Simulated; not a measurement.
Consider the substitution at a C–Si bond: `C[SiH2][Al]([CH3])[Cl]` + `CC(C)S` → `CSC(C)C` + `[CH3][Al]([SiH3])[Cl]`.

Program: an electronic-structure code. Geometries: PBE0-D4/def2-TZVP. ΔE: electronic, gas phase. CBS: MP2 limit from def2 TZ/QZ plus the TZ coupled-cluster correction, frozen cores. DFT in def2-TZVPP. Each species was taken in one conformer, which may not be the lowest.

Question: Is it downhill or uphill in electronic energy at CCSD(T)/CBS, and by how much? (An estimate is asked.)

Answer: The calculation gave: Uphill: ΔE = +41.8 kJ/mol.

Question: What do these levels give: r2SCAN, HF/def2-TZVPP, MP2/def2-TZVPP, HF/def2-QZVPP, HF/CBS(def2), MP2/CBS(def2)? (Best estimate.)

Answer: the program gave: r2SCAN 43.4, HF/def2-TZVPP 43.9, MP2/def2-TZVPP 42.7, HF/def2-QZVPP 43.7, HF/CBS(def2) 43.7, MP2/CBS(def2) 42.0 kJ/mol.

Largest T1 diagnostic among the species: 0.011.

The D4 term adds −3.1 kJ/mol with B3LYP and −1.7 kJ/mol with PBE0; it sums over pairs of atoms, weighted by their polarisabilities, and B3LYP, whose exchange is more repulsive, gets the larger term.

B3LYP here is the variant with VWN-RPA as its local correlation; programs differ in this.

Wall times of runs on species here (10 to 15 atoms): PBE0-D4/def2-TZVPP single point (4 runs), 1.8 to 4.2 s each; PBE0-D4/def2-TZVP vibrational analysis (3 runs), 76 s to 4.4 min each. They ran on 2 to 4 threads of AMD EPYC 9R45 or Arm Neoverse V1 (where recorded). Some hosts were shared with other jobs. The program was a development build.
